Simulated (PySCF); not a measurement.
**Continuum solvent and chemical shifts**

Bonds (- single, = double, # triple, : aromatic): C1=C2, C2-C3, C3-C4, C4-C5, C4-C6, C4-O7, O7-C8, C8-C9, C8-C10. C1 carries H11, H12; C2 carries H13; C3 carries H14, H15; C5 carries H16, H17, H18; C6 carries H19, H20, H21; C8 carries H22; C9 carries H23, H24, H25; C10 carries H26, H27, H28. H11 is cis to C3; H12 is trans to C3.

GIAO PBE0/pcSseg-1 in PySCF on one PBE0-D3(BJ)/def2-SVP conformer, non-relativistic, equivalent nuclei averaged. Solvents enter as an IEF-PCM continuum (chloroform with ε = 4.7, dimethylsulfoxide with ε = 46.8) around the gas-phase geometry. Shifts are referred to TMS computed in the same medium.

In chloroform, δ in ppm: C2 148.8, C1 123.3, C4 74.6, C8 64.1, C3 52.8, C9/C10 26.3, C5/C6 25.6, H13 6.46, H12 5.38, H11 5.33, H22 3.56, H14/H15 2.07, H16/H17/H18/H19/H20/H21 1.09, H23/H24/H25/H26/H27/H28 1.06. Dipole moment 1.93 D.

Question: How does each δ change in the more polar medium?

Answer: 
| atoms | environment | Δδ, dimethylsulfoxide |
| --- | --- | --- |
| C2 | alkene CH | +0.5 |
| C1 | terminal =CH2 carbon | +0.5 |
| C4 | fully substituted sp3 carbon bonded to O | +0.5 |
| C8 | sp3 CH bonded to O | +0.2 |
| C3 | allylic sp3 CH2 | +0.1 |
| C9/C10 | methyl carbon | +0.2 |
| C5/C6 | methyl carbon | +0.1 |
| H13 | hydrogen on an alkene CH | -0.03 |
| H12 | hydrogen on a terminal =CH2 carbon | +0.04 |
| H11 | hydrogen on a terminal =CH2 carbon | +0.06 |
| H22 | hydrogen on an sp3 CH bonded to O | +0.09 |
| H14/H15 | hydrogen on an allylic sp3 CH2 | +0.02 |
| H16/H17/H18/H19/H20/H21 | hydrogen on a methyl carbon | +0.02 |
| H23/H24/H25/H26/H27/H28 | hydrogen on a methyl carbon | 0.00 |

Changes are relative to chloroform. The dipole moment becomes 2.20 D in dimethylsulfoxide.

Question: Which nuclei move most (in ppm), and what does the model miss?

Answer: C2 (alkene CH, +0.5 ppm) and C1 (terminal =CH2 carbon, +0.5 ppm) and C4 (fully substituted sp3 carbon bonded to O, +0.5 ppm) in dimethylsulfoxide. A continuum only polarises the solute; specific hydrogen bonds, the anisotropy of aromatic solvents and changes of geometry or conformer are outside it.

Of two timed runs behind this (PBE0/pcSseg-1 NMR shielding; inputs of 28 atoms), the shorter took 3 min of wall time and the longer 3.2 min, on one thread (processor not recorded).
